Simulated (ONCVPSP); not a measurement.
# Plane-wave convergence, ONCV potential for P

P, optimised norm-conserving Vanderbilt (ONCV), made with ONCVPSP 4.0.1 (PBE, scalar-relativistic). Core [Ne], reference 3s1.75 3p3.25. Waves: 3s: rc 1.60 bohr, ncon 4, nbas 7, qcut 5.3 1/bohr, 1 projector; 3p: rc 1.25 bohr, ncon 3, nbas 6, qcut 7 1/bohr, 2 projectors, debl 0.5 Ha. Local part: polynomial inside 1.10 bohr (lpopt 5, dvloc0 0 Ha). Core correction: Teter function, fcfact 2, rcfact 1.35.

Task: For each optimised wave give the share of its norm inside rc, the residual kinetic energy above qcut (Ha) and the cutoffs (Ha) for errors of 10, 1, 0.1 and 0.01 mHa per electron.

Result:

| wave | norm inside rc | residual KE | 10 mHa | 1 mHa | 0.1 mHa | 0.01 mHa |
| --- | --- | --- | --- | --- | --- | --- |
| 3s | 0.383 | 5.9e-05 | 7.5 | 10.8 | 13.6 | 26.8 |
| 3p | 0.103 | 3.6e-04 | 3.1 | 18.7 | 66.8 | not reached |
| p projector 2 | 0.046 | 4.5e-04 | 2.9 | 9.8 | 91.9 | 151.6 |

The occupied waves need 19 Ha and 67 Ha for 1 and 0.1 mHa. Note: ghosts flagged at negative energy: p at -88.3 eV; no localised positive-energy state flagged. A true bound ghost makes a file unfit for plane-wave use. 2 of 4 tests not solved or not reliable.

Time and hardware: the ONCVPSP run behind this took 3 s of wall time on one thread (processor not recorded).
